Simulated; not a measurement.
Relaxation of CH5FO3Si (11 atoms, charge 0, multiplicity 1), to a largest force component of 0.015 eV/Å in at most 40 steps.

Method: RKS PBE-D4/STO-3G.

```xyz
11
Properties=species:S:1:pos:R:3
O -1.382 -1.120 -0.390
Si -0.253 -0.136 0.278
O 0.555 -1.117 1.303
O -0.966 0.970 1.240
C 0.859 0.682 -1.000
F 1.545 -0.250 -1.673
H -2.187 -0.587 -0.700
H 0.963 -1.912 0.894
H -0.929 0.794 2.233
H 0.281 1.274 -1.681
H 1.579 1.346 -0.484
```

Where does it end, and by what steps?

It converged. The force dipped under the threshold on the way, but the program's further checks kept it going. Limits of this set-up: minimal basis. After 31 steps the energy has fallen by 1.300 eV; H7 moved furthest, 1.58 Å.

```json
{"step": "0", "energy less start (eV)": "0.0000", "largest force component (eV/Å)": "3.256", "accepted": "yes"}
{"step": "2", "energy less start (eV)": "-0.8685", "largest force component (eV/Å)": "0.448", "accepted": "yes"}
{"step": "4", "energy less start (eV)": "-0.9207", "largest force component (eV/Å)": "0.254", "accepted": "yes"}
{"step": "6", "energy less start (eV)": "-0.9647", "largest force component (eV/Å)": "0.102", "accepted": "yes"}
{"step": "8", "energy less start (eV)": "-0.9826", "largest force component (eV/Å)": "0.067", "accepted": "yes"}
{"step": "10", "energy less start (eV)": "-0.9824", "largest force component (eV/Å)": "0.655", "accepted": "no"}
{"step": "12", "energy less start (eV)": "-0.9879", "largest force component (eV/Å)": "0.398", "accepted": "no"}
{"step": "14", "energy less start (eV)": "-0.9918", "largest force component (eV/Å)": "0.045", "accepted": "yes"}
{"step": "16", "energy less start (eV)": "-0.9944", "largest force component (eV/Å)": "0.159", "accepted": "yes"}
{"step": "18", "energy less start (eV)": "-0.9988", "largest force component (eV/Å)": "0.226", "accepted": "yes"}
{"step": "20", "energy less start (eV)": "-1.0066", "largest force component (eV/Å)": "0.324", "accepted": "yes"}
{"step": "22", "energy less start (eV)": "-1.0382", "largest force component (eV/Å)": "0.637", "accepted": "yes"}
{"step": "24", "energy less start (eV)": "-1.2270", "largest force component (eV/Å)": "0.528", "accepted": "yes"}
{"step": "26", "energy less start (eV)": "-1.2819", "largest force component (eV/Å)": "0.386", "accepted": "yes"}
{"step": "28", "energy less start (eV)": "-1.2990", "largest force component (eV/Å)": "0.054", "accepted": "yes"}
{"step": "30", "energy less start (eV)": "-1.2997", "largest force component (eV/Å)": "0.016", "accepted": "yes"}
{"step": "31", "energy less start (eV)": "-1.2998", "largest force component (eV/Å)": "0.011", "accepted": "yes"}
```

```xyz
11
Properties=species:S:1:pos:R:3
O -1.168 -1.205 -0.457
Si -0.238 -0.116 0.480
O 0.607 -0.969 1.721
O -1.007 1.179 1.308
C 0.724 0.706 -0.988
F 0.175 0.049 -2.161
H -0.804 -0.877 -1.402
H 0.635 -1.932 1.344
H -1.234 0.758 2.224
H 0.545 1.806 -1.074
H 1.831 0.544 -0.974
```

The run took 60 s on 1 thread of Intel(R) Xeon(R) 6975P-C (Granite Rapids), on a shared host, peak memory 0.16 GiB.
